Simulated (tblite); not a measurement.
C₈H₁₂P₂.
Structure used (GFN2-xTB), in Å, numbered top down from 1:
```
atom  x, y, z in Å
C1     3.8475   -0.1387   -1.1772
C2     2.4029   -0.1054   -0.7597
C3     1.4343    0.0208   -1.7410
P4    -0.2876    0.1091   -1.5931
C5    -0.5706    0.0038    0.1218
C6    -2.0163    0.0505    0.5744
C7    -2.7954   -1.1345    0.0063
C8    -2.6665    1.3680    0.1566
P9     0.5934   -0.1491    1.4030
C10    2.1234   -0.1795    0.5946
H11    4.4131   -0.8305   -0.5565
H12    3.9498   -0.4356   -2.2181
H13    4.2863    0.8528   -1.0607
H14    1.7787    0.0740   -2.7690
H15   -2.0350   -0.0141    1.6706
H16   -3.8313   -1.1012    0.3374
H17   -2.7763   -1.1058   -1.0825
H18   -2.3543   -2.0733    0.3363
H19   -2.1153    2.2107    0.5694
H20   -3.6932    1.4152    0.5131
H21   -2.6696    1.4540   -0.9291
H22    2.9719   -0.2717    1.2651
```

Level: GFN2-xTB in tblite, geometry and Hessian alike; calculated harmonic values, unscaled, isolated species. Errors from tens to a few hundred cm⁻¹ against measured bands are possible. One conformer, not necessarily the lowest. The optimisation stopped once no atom felt more than 0.01 eV/Å.

Lowest wavenumbers of the output (negative numbers stand for imaginary wavenumbers):
```
mode    cm-1
  1     -39.7
  2      28.7
  3      62.6
  4     166.6
  5     171.7
  6     197.0
  7     222.3
  8     240.4
  9     252.3
 10     259.0
 11     328.8
 12     375.1
 13     396.4
 14     474.1
 15     482.7
```

Is this structure a minimum?

Not by this Hessian. 1 mode is imaginary beyond 20i (40i cm⁻¹), so at this level the point lies at or near a first-order saddle. The curvature is small, so loose convergence or finite differences may be the whole cause.

Which atoms move in the imaginary mode?

40i: H13 (methyl hydrogen) 38 %, H11 (methyl hydrogen) 31 %, H12 (methyl hydrogen) 29 %. These are shares of the mass-weighted motion.

What is the remedy?

Step along that mode in both directions, optimise again with tighter thresholds and repeat the frequencies. The zero-point energy of this point (110.7 kcal/mol) counts the 59 real modes alone, and thermal corrections from it aren't those of a minimum.
